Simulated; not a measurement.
The erbium ion Er4+, 64 electrons, occupied as [Xe] 4f10. All-electron calculation, scalar-relativistic Kohn-Sham, SOGGA, spin-polarised, spherical densities, finite nucleus; open shells are filled with parallel spins first (spin-orbit coupling, left out, can overturn this in heavy ions); Fermi nuclear charge, rms radius 5.2516 fm. Program: a radial shooting solver on a logarithmic mesh with Libxc functionals.

Normalised radial functions P(r) = r R(r), r in bohr:

r           5s up  5s down   4f up
0.002541   0.1037   0.1024  0.0000
0.003362   0.1238   0.1223  0.0000
0.004449   0.1443   0.1425  0.0000
0.005839   0.1621   0.1601  0.0000
0.007726   0.1741   0.1719  0.0000
0.01014    0.1736   0.1715  0.0000
0.01342    0.1525   0.1506  0.0001
0.01761    0.1038   0.1025  0.0004
0.0233     0.0196   0.0194  0.0010
0.03059   -0.0901  -0.0890  0.0027
0.04047   -0.2067  -0.2041  0.0071
0.05312   -0.2750  -0.2715  0.0172
0.07029   -0.2344  -0.2315  0.0408
0.09226   -0.0523  -0.0516  0.0888
0.1221     0.2232   0.2204  0.1830
0.1615     0.3989   0.3939  0.3434
0.212      0.2677   0.2642  0.5692
0.2805    -0.1744  -0.1724  0.8441
0.3682    -0.5555  -0.5489  1.0782
0.4872    -0.4468  -0.4427  1.1873
0.6395     0.1740   0.1689  1.1175
0.8461     0.8573   0.8460  0.9016
1.111      1.0876   1.0824  0.6332
1.469      0.8304   0.8369  0.3740
1.929      0.4163   0.4261  0.1843
2.552      0.1271   0.1326  0.0683
3.35       0.0231   0.0247  0.0184
4.432      0.0019   0.0021  0.0029

5s up: eigenvalue -100.04 eV, 4 radial nodes at r = 0.0246, 0.0976, 0.254, 0.599 bohr, <r> = 1.20 bohr, 90 % of the charge inside 1.72 bohr. 5s down: eigenvalue -98.316 eV, 4 radial nodes at r = 0.0246, 0.0976, 0.254, 0.600 bohr, <r> = 1.21 bohr, 90 % of the charge inside 1.73 bohr. 4f up: eigenvalue -57.643 eV, 0 radial nodes, <r> = 0.722 bohr, 90 % of the charge inside 1.21 bohr.

Run time: the calculation behind this took 0.34 s (wall time) on one thread of Arm Neoverse N1. The host was shared with other jobs, which can slow a run.
